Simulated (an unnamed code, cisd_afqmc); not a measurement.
Species: AlOH, charge 0, singlet. AlOH (SMILES [OH][Al]).
wB97X-D3(BJ)/def2-SVP geometry:
```xyz
3

O      0.0000     0.0000    -0.9517
Al     0.0000     0.0000     0.7321
H      0.0000     0.0000    -1.9046
```
Charge 0, spin multiplicity 1.

Total energies in cc-pV(D+d)Z, 10 correlated electrons, 6 frozen orbitals. UHF or UKS for unpaired electrons; spin-orbit terms are left out. Correlated methods leave the cores frozen. No relativity. AFQMC/CISD: phaseless, guided by CISD from CCSD amplitudes; bars are statistical, one sigma. Outlying blocks are dropped, and bars are widened where a walk drifts. Over all cases where full CI ran beside it in this data, AFQMC minus full CI had a median of +0.1 mEh and passed +0.4 mEh in a tenth of the cases.

```csv
method,program,energy (Eh),minus AFQMC/CISD (mEh)
HF,unnamed code,-317.41135,261.1 ± 0.2
MP2,unnamed code,-317.64936,23.0 ± 0.2
CCSD,unnamed code,-317.66571,6.7 ± 0.2
CCSD(T),unnamed code,-317.67143,1.0 ± 0.2
AFQMC/CISD,cisd_afqmc,-317.6724 ± 0.0002,0.0
```

The unnamed code is an electronic-structure program.
